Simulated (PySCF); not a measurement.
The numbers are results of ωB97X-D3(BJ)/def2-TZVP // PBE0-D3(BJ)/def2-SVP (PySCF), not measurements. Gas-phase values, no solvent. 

Reference species (SMILES): `c1ccc2occc2c1` (neutral, multiplicity 1).

- dipole moment: 0.70 D
- HOMO–LUMO gap: 9.87 eV

Changed species: `[GeH2]1[CH]=Cc2[c]1cccc2` (E = [GeH2]; the reference has E = O).

**Question.** Give the shifts of the dipole moment and HOMO–LUMO gap.

**Answer.** the dipole moment falls by 0.28 D, to 0.42 D; the HOMO–LUMO gap falls by 0.50 eV, to 9.37 eV.
